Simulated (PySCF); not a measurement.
# Unknown compound

The spectra below were simulated for a compound C₆H₅NO.

1H NMR (400 MHz, computed): δ 10.33 (s, 1H), 9.15 (d, 1H), 8.38 (d, 1H), 8.20 (m, 1H), 7.62 (m, 1H).

13C{1H} NMR (computed): δ 201.2 (CH), 157.4 (C), 155.7 (CH), 142.8 (CH), 133.0 (CH), 128.5 (CH).

How the numbers were obtained: PBE0/pcSseg-1 with gauge-including orbitals, geometry from GFN2-xTB, in PySCF 2.14.0 with density-fitted response routines (one computed conformer, non-relativistic, in vacuum).

Scale: 1H (31.72 ppm) and 13C (186.93 ppm) against TMS (reference shieldings calculated alike).

Question: Which of these isomers gave the spectra?
A. O=Cc1ccncc1
B. O=Cc1ccccn1
C. C#CC#CCC(N)=O
D. O=Cc1cccnc1
E. C=C(C#N)C(C)=C=O
F. CC(=O)C#CCC#N

Answer: B. 

1. Rings plus π bonds: 5 (1 ring in the answer).
2. 6 carbon signals for 6 carbons: no two carbons are equivalent.
3. Carbon types of the structure: 1 × C, 5 × CH, which accounts for all hydrogens.
4. δC 201.2: aldehyde carbonyl carbon; low-lying n→π* states of the double bond to the heteroatom give a large paramagnetic term (-258 ppm).
5. δC 155.7: aromatic CH next to a ring nitrogen; the adjacent pyridine-type nitrogen withdraws density from it.
6. δC 142.8, 133.0, 128.5: aromatic CH.
7. δH 10.33: hydrogen on an aldehyde carbonyl carbon; the C=O anisotropy and electron withdrawal place aldehyde protons far downfield.
8. δH 9.15: hydrogen on an aromatic CH next to a ring nitrogen; ring current plus the neighbouring ring nitrogen.

The others: C=C(C#N)C(C)=C=O would give 3 signals for carbon-bound and other non-exchanging H, not 5; C#CC#CCC(N)=O would give 2 signals for carbon-bound and other non-exchanging H, not 5; O=Cc1ccncc1 would give 4 carbon signals, not 6; O=Cc1cccnc1 has carbons computed at 195.1, 160.9, 160.7, 141.6, 135.2, 128.9; CC(=O)C#CCC#N would give 2 signals for carbon-bound and other non-exchanging H, not 5.

Shifts are as computed. Against solution values, carbons near 30 ppm lie about +3 ppm off and those near 130 ppm about +5 ppm. Of 1211 compounds with measured shifts, 218 miss one by over three times the rms of a fit or turn the order of signals round; such compounds aren't used in these exercises. No couplings were computed; multiplicities are counted from neighbouring protons, with m where these are inequivalent, close in shift, in a saturated or five-membered ring or joined by F or P, and br s for small geminal =CH2 splittings.

Cost: 6 timed runs behind this (PBE0/pcSseg-1 NMR shielding; inputs of 13 atoms) needed 12 to 34 s of wall time each (median 19 s), on one thread of various AMD EPYC, Arm Neoverse and Intel Xeon processors (where recorded). Some hosts were shared with other jobs, which can slow a run.
